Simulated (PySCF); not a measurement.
barium atom (Ba), singlet (core potentials on Ba).

Here is a job for PySCF.
```python
from pyscf import gto, scf, dft, tdscf

mol = gto.Mole()
mol.atom = '''
    Ba    0.00000000    0.00000000    0.00000000
'''
mol.basis = 'def2-svpd'
mol.ecp = {'Ba': 'def2-svpd'}
mol.verbose = 3
mol.build()

mf = dft.RKS(mol)
mf.xc = 'wb97x'
mf.kernel()
td = mf.TDA()
td.nstates = 5
td.kernel()
td.analyze(verbose=3)
```

What does this run give for the lowest excitation energy found, excitation energies found, HOMO energy?


| Quantity | Value |
|---|---|
| lowest excitation energy found | 1.68 eV |
| excitation energies found | 1.68, 1.68, 1.68, 1.68, 1.68 eV |
| HOMO energy | -5.04 eV |
